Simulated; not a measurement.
One start relaxed at several levels (unnamed code in def2-TZVP; PBE unrestricted, r2SCAN unrestricted, B3LYP (VWN5) unrestricted, PBE0 unrestricted): Si(Me)Cl3, multiplicity 1.

```xyz
8

C     -1.0521    -0.2107     0.0498
Si     0.7986     0.1355    -0.0572
Cl     1.7181    -1.0113    -1.4256
Cl     1.1401     2.0777    -0.4969
Cl     1.6750    -0.1950     1.7613
H     -1.2470    -1.2228     0.2741
H     -1.5253     0.4170     0.7952
H     -1.5074     0.0095    -0.9007
```
Charge 0, spin multiplicity 1.

Bonds are judged by distance (1.2 times the sum of covalent radii, 1.32 for bridging hydrogen, 1.5 where pieces are held stiffly; atoms across a flat four-ring of two O, N, S or halogen bridges, and doubly bridged s-block atoms, are not joined).

```
level         first stationary point  lowering from it (kcal/mol)          final structure  point group  Cl–Si bonds (Å)  C–Si bonds (Å)  C–H bonds (Å)  lowest mode (cm⁻¹)  rough cost (core-s, shared machine)
------------  ----------------------  ---------------------------  -----------------------  -----------  ---------------  --------------  -------------  ------------------  -----------------------------------
PBE                          minimum                          0.0  same bonds, tetrahedral          C3v            2.057           1.855          1.099                 147                                  400
r2SCAN                       minimum                          0.0  same bonds, tetrahedral          C3v            2.043           1.841          1.092                 154                                  700
B3LYP (VWN5)                 minimum                          0.0  same bonds, tetrahedral          C3v            2.054           1.850          1.091                 152                                  800
PBE0                         minimum                          0.0  same bonds, tetrahedral          C3v            2.040           1.842          1.092                 152                                  800
```

No other multiplicity that converged ends lower. At the end point <S²> = 0.00.
